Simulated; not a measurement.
Program: an electronic-structure code. Geometries: PBE0-D4/def2-TZVP. ΔE: electronic, gas phase. CBS: MP2 limit from def2 TZ/QZ plus the TZ coupled-cluster correction, frozen cores. This one scheme is used for every species. Functionals use def2-TZVPP. For Ge outer-core shells are correlated without core-valence functions, which leaves a few kJ/mol of doubt a bond. Scalar relativity is left out up to krypton. Each species was taken in one conformer, which may not be the lowest.

`O=C=[N][GeH]([F])[Cl]` + CH₄ → `[CH3][GeH]([F])[N]=C=O` + HCl  (formal exchange of groups at a Ge–Cl bond)

| level | ΔE (kcal/mol) | difference from CCSD(T)/CBS |
| --- | --- | --- |
| BLYP-D4 | 19.2 | 2.0 |
| B97M-V | 20.4 | 3.2 |
| ωB97X-V | 18.5 | 1.3 |
| ωB97M-V | 18.5 | 1.3 |
| BLYP | 19.1 | 1.9 |
| CAM-B3LYP | 18.4 | 1.2 |
| HF/def2-SVP | 20.6 | 3.4 |
| HF/def2-TZVPP | 20.8 | 3.6 |
| MP2/CBS(def2) | 17.9 | 0.7 |
| CCSD/CBS(def2) | 17.1 | -0.1 |
| CCSD(T)/CBS | 17.2 | 0 |

Largest T1 diagnostic among the species: 0.014.

In def2-TZVPP, CCSD(T) changes the Hartree–Fock value by −3.5 kcal/mol (the triples alone add +0.1 kcal/mol) and MP2 changes it by −2.8 kcal/mol. Leaving LDA and LC-ωPBE aside and taking each functional with its dispersion term where it has one, the values, not all of them listed here, spread over 2.0 kcal/mol, from PBE-D4 to B97M-V. LDA lies −1.6 kcal/mol from PBE without D4.

CCSD(T)/CBS has its own doubt, a few kJ/mol and more with outer-core shells, so smaller differences from it don't rank the levels.

Wall times of runs on species here (2 to 10 atoms): BLYP-D4/def2-TZVPP single point (4 runs), 0.2 to 3.8 s each; wB97X-V/def2-TZVPP single point (4 runs), 0.6 to 12 s each; wB97M-V/def2-TZVPP single point (4 runs), 0.8 to 16 s each; CCSD(T)/def2-TZVPP single point (4 runs), 0.25 s to 6.2 min each. They ran on 2 to 4 threads of Arm Neoverse V2 (where recorded). Some hosts were shared, so the times are rough. The program was a development build.
